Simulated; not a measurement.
```yaml
crystal:
  periodic: [false, false, false]
  atoms:
    - {symbol: C, position_ang: [3.752726, -0.627339, 0.686483]}
    - {symbol: C, position_ang: [2.737538, 0.454344, 0.316677]}
    - {symbol: C, position_ang: [2.662782, 0.715008, -1.192234]}
    - {symbol: C, position_ang: [1.683325, 1.829615, -1.599405]}
    - {symbol: C, position_ang: [0.273208, 1.685646, -1.001742]}
    - {symbol: C, position_ang: [-0.459366, 0.375814, -1.307279]}
    - {symbol: Si, position_ang: [-1.887477, 0.031607, 0.059687]}
    - {symbol: O, position_ang: [-3.139605, 0.193925, 1.347363]}
    - {symbol: C, position_ang: [-4.438729, 0.536276, 1.009572]}
    - {symbol: O, position_ang: [-2.450966, -1.545819, -0.457980]}
    - {symbol: C, position_ang: [-1.655878, -2.475920, -1.113219]}
    - {symbol: O, position_ang: [-0.619367, -0.288035, 1.238402]}
    - {symbol: C, position_ang: [-0.852431, -0.650313, 2.565732]}
    - {symbol: H, position_ang: [3.786104, -0.805761, 1.781756]}
    - {symbol: H, position_ang: [4.782604, -0.363429, 0.357313]}
    - {symbol: H, position_ang: [3.494031, -1.594871, 0.205040]}
    - {symbol: H, position_ang: [1.730778, 0.158768, 0.687697]}
    - {symbol: H, position_ang: [2.992939, 1.403739, 0.842045]}
    - {symbol: H, position_ang: [3.680315, 0.957390, -1.581655]}
    - {symbol: H, position_ang: [2.362859, -0.231629, -1.695902]}
    - {symbol: H, position_ang: [2.113166, 2.812829, -1.288656]}
    - {symbol: H, position_ang: [1.623974, 1.859781, -2.712194]}
    - {symbol: H, position_ang: [0.351236, 1.797976, 0.103419]}
    - {symbol: H, position_ang: [-0.354949, 2.545024, -1.328499]}
    - {symbol: H, position_ang: [-0.898481, 0.384781, -2.330266]}
    - {symbol: H, position_ang: [0.243909, -0.488042, -1.259329]}
    - {symbol: H, position_ang: [-4.485286, 1.225171, 0.118328]}
    - {symbol: H, position_ang: [-4.948623, 1.059535, 1.859520]}
    - {symbol: H, position_ang: [-5.077866, -0.350098, 0.746916]}
    - {symbol: H, position_ang: [-2.170081, -3.470033, -1.133497]}
    - {symbol: H, position_ang: [-0.662851, -2.638720, -0.619597]}
    - {symbol: H, position_ang: [-1.432750, -2.215004, -2.183152]}
    - {symbol: H, position_ang: [-1.378729, 0.143572, 3.149755]}
    - {symbol: H, position_ang: [0.126024, -0.857764, 3.066686]}
    - {symbol: H, position_ang: [-1.484093, -1.568013, 2.662215]}
basis:
  gaussian: {orbitals: def2-TZVP, initial_orbitals: start.molden}
total_charge: -1
magnetization: {spin_polarized: true, initial_magnetization: 1}
hamiltonian: {xc: pbe0, dispersion: d4}
scf: {omitted_lower_state_checks: [starts]}
output: {orbitals: {seedname: orbitals}}
```

The file start.molden holds the orbitals of an earlier run on this structure, at another level or in another basis.

```sh
$ dft run in.yaml --threads 4 --pin off --events-out ev --progress --plain --max-ram 6963MiB
```

Does this run fit into the memory that it is given?

No. It has 541 basis functions, and the program plans for 9 GiB where 7 GiB are given.

The PBE0-D4/def2-TZVP single point behind this (35 atoms in its input) lasted 16 s of wall time on 4 threads of Arm Neoverse V1. The host was shared, and the program was a development build.
